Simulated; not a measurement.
The numbers below are computed, except where a source is named.
Q: The mean radii <r> (bohr) of the occupied orbitals of an atom or ion are listed with their occupations. Code: a radial shooting solver on a logarithmic mesh with Libxc functionals. Model: Dirac Kohn-Sham, PBEsol, spin-unpolarised, spherical densities, finite nucleus; Fermi nuclear charge, rms radius of each element as measured or else 0.836 A^(1/3) + 0.57 fm.

| orbital | occ. | <r> |
|---|---|---|
| 1s1/2 | 2 | 0.01411 |
| 2s1/2 | 2 | 0.05849 |
| 2p1/2 | 2 | 0.04747 |
| 2p3/2 | 4 | 0.05742 |
| 3s1/2 | 2 | 0.1522 |
| 3p1/2 | 2 | 0.1431 |
| 3p3/2 | 4 | 0.1610 |
| 3d3/2 | 4 | 0.1390 |
| 3d5/2 | 6 | 0.1444 |
| 4s1/2 | 2 | 0.3317 |
| 4p1/2 | 2 | 0.3304 |
| 4p3/2 | 4 | 0.3665 |
| 4d3/2 | 4 | 0.3644 |
| 4d5/2 | 6 | 0.3753 |
| 4f5/2 | 6 | 0.3676 |
| 4f7/2 | 8 | 0.3731 |
| 5s1/2 | 2 | 0.6981 |
| 5p1/2 | 2 | 0.7284 |
| 5p3/2 | 4 | 0.8074 |
| 5d3/2 | 4 | 0.9125 |
| 5d5/2 | 6 | 0.9408 |
| 6s1/2 | 2 | 1.519 |
| 6p1/2 | 2 | 1.676 |
| 6p3/2 | 4 | 1.862 |

Name the element and its charge. Open shells, if any, are shared by 2j + 1.

A: Z = 90, thorium, charge +4: Th4+ in [Rn]. The 1s radius gives Z: for a bare nucleus <r> = (2 gamma + 1)/(2Z) with gamma = sqrt(1 - (Z/c)^2), 0.01393 bohr for Z = 90, and screening makes it slightly larger (0.01411 here). The occupations add up to 86, and the charge is Z minus that.

Cost: the run behind this took 0.16 s of wall time on one thread (processor not recorded).
